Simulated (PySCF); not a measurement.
A side-by-side comparison of computed properties.

First species: C₇H₈NP.
Structure used (GFN2-xTB), in Å, numbered top down from 1:
```xyz
17
C7H8NP angstrom
C      2.8639   -0.0082    0.2005
C      2.1267   -0.3849   -0.9117
N      0.8092   -0.4227   -0.9806
C      0.0254   -0.0958    0.0232
C     -1.4189   -0.1998   -0.2565
C     -2.3706    0.8060    0.3388
C     -2.3744   -0.5950    0.8392
P      0.5407    0.4445    1.6270
C      2.2542    0.3744    1.3787
H      3.9432   -0.0173    0.1387
H      2.6317   -0.6813   -1.8234
H     -1.6218   -0.5557   -1.2585
H     -3.1937    1.1469   -0.2706
H     -1.9445    1.5701    0.9748
H     -1.9530   -0.7857    1.8168
H     -3.2008   -1.2397    0.5815
H      2.8758    0.6561    2.2216
```

Second species: C7H8NP.
InChI=1S/C7H8NP/c1-3-7-5-8(4-2)6-9-7/h1,5-6H,4H2,2H3

Levels: wB97X-D/def2-SVPD for dipole moment, HOMO energy, LUMO energy, HOMO–LUMO gap, static isotropic polarisability and electronic spatial extent ⟨r²⟩ about the centre of nuclear charge; TDDFT wB97X-D/def2-SVPD for lowest singlet excitation; TDA wB97X-D/def2-SVPD for lowest triplet excitation (Tamm–Dancoff); GFN2-xTB for rotational constant A and rotational constant C. Geometries: GFN2-xTB. Each species is one conformer at its optimised geometry, gas phase, non-relativistic unless stated. Electronic properties by PySCF.

Dipoles, sizes and rotational constants follow the conformer. The torsions of the flexible species, by atom-mapped SMILES:
- `[cH:1]1[cH:2][n:3][c:4]([CH:5]2[CH2:6][CH2:7]2)[p:8][cH:9]1`: N3–C4–C5–C6 -144°
- `[CH:1]#[C:2][c:3]1[cH:4][n:5]([CH2:6][CH3:7])[cH:8][p:9]1`: C4–N5–C6–C7 -88°

Problem. Which has the higher HOMO energy?

Solution. The second: -8.18 eV against -8.60 eV, a difference of 0.42 eV.

Problem. Which has the higher rotational constant A?

Solution. The first: 3.153 GHz against 2.756 GHz, a difference of 0.397 GHz.

Problem. Which of the two has the higher T1 energy, and by how much?

Solution. The second: 3.64 eV against 3.06 eV, a difference of 0.58 eV.

Problem. Which of the two has the higher ⟨r²⟩, and by how much?

Solution. The second: 1580 bohr² against 1353 bohr², a difference of 227 bohr².

Problem. Which of the two has the higher S1 energy, and by how much?

Solution. The second: 5.23 eV against 3.86 eV, a difference of 1.37 eV.

Problem. Which has the higher static isotropic polarisability?

Solution. The second: 115.0 au against 109.9 au, a difference of 5.1 au.

Problem. Which has the higher HOMO–LUMO gap?

Solution. The second: 9.35 eV against 8.50 eV, a difference of 0.85 eV.

Problem. Which has the higher LUMO energy?

Solution. The second: 1.17 eV against -0.10 eV, a difference of 1.27 eV.

On the first: In wavenumbers S1 is 31200 cm⁻¹ (1 eV = 8065.54 cm⁻¹). The principal polarisabilities are 74.4, 110.5 and 144.9 au; their mean is the isotropic value.

On the second: The principal polarisabilities are 75.8, 111.0 and 158.2 au; their mean is the isotropic value. The polarisability is 17.04 Å³ as a volume (1 au = 0.148185 Å³), or 1.60 au for each of the 72 electrons.

Cost: of two timed runs behind this (TDDFT wB97X-D/def2-SVPD; inputs of 17 atoms), the shorter took 44 s of wall time and the longer 2.9 min, on one thread of Intel Xeon 6975P-C (where recorded). Some hosts were shared with other jobs, which can slow a run.
